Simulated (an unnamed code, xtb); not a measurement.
# C6H5NS2: 4 structures ranked

4 gas-phase structures of C6H5NS2, from a drawn sample of its isomers (lower ones may exist). Each was relaxed with GFN2-xTB:

A. `Nc1csc2ccsc12`, a singlet
B. `Sc1csc2cc[nH]c12`, a singlet
C. `Nc1cc2sccc2s1`, a singlet
D. `Sc1cc2[nH]ccc2s1`, a singlet

Make a reasoned guess at their ranking by r2SCAN-D4/def2-SVP single-point energy.

Calculated order at r2SCAN-D4/def2-SVP: A (0.0), C (0.6), D (4.5), B (5.0) kcal/mol. Less than 1 kcal/mol parts A and C; D and B, so the order within those pairs means little.

Energies above the lowest of each column, in kcal/mol; the last columns are at PBE-D3(BJ)/def2-SVP geometries:

```csv
structure,GFN2-xTB,HF/STO-3G,r2SCAN-D4/def2-SVP,PBE-D3(BJ)/def2-SVP,CCSD(T)/def2-SVP + ΔMP2/def2-TZVPP
A,4.4,1.2,0.0,0.0,0.0
C,4.4,0.0,0.6,0.5,1.9
D,0.1,5.5,4.5,1.7,6.6
B,0.0,6.4,5.0,1.5,5.5
```

CCSD(T)/def2-SVP + ΔMP2/def2-TZVPP puts A lowest; GFN2-xTB picks B, HF/STO-3G picks C. CCSD(T)/def2-SVP + ΔMP2/def2-TZVPP orders those it was run on as A (0.0), C (1.9), B (5.5), D (6.6) kcal/mol. Flexible structures stand in one conformer each, not always the lowest. The ΔMP2 step shifts differences by up to 5.2 kcal/mol, which makes them less sure. ΔMP2 is the change of the MP2 energy from the smaller to the larger basis.

Over these structures GFN2-xTB departs from r2SCAN-D4/def2-SVP by 4.4 kcal/mol on average once a common shift is removed. The r2SCAN-D4/def2-SVP energy: about 2.8 s on a shared host (unnamed code).

Hardware used for the timed run behind this: 4 threads of Arm Neoverse V1. The machine was shared with other jobs. The unnamed code was a development build.
